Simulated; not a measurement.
Results of a calculation; reference values are marked as such.
Task: Coulomb parameter of the 5f shell of the thorium ion Th2+ in the model configuration [Rn] 5f1 6d1, as a second difference U = [E(n + 1) + E(n - 1) - 2 E(n)] / (1)^2 with all orbitals relaxed. "Bare": the charge of the atom changes with n. "Screened": the 6d shell takes up the change at fixed total charge, which measures U(5f,5f) + U(6d,6d) - 2 U(5f,6d). Code: a radial shooting solver on a logarithmic mesh with Libxc functionals. Model: scalar-relativistic Kohn-Sham, PBE, spin-unpolarised, spherical densities, finite nucleus; Fermi nuclear charge, rms radius 5.7848 fm. Estimate both.

Result: U(bare) = 11.093 eV, U(screened by 6d) = 1.617 eV, against the Slater integral F0(5f,5f) = 15.125 eV with frozen orbitals.

Run times: 5 timed runs behind this took 0.13 to 0.15 s of wall time each (median 0.14 s), on one thread (processor not recorded).
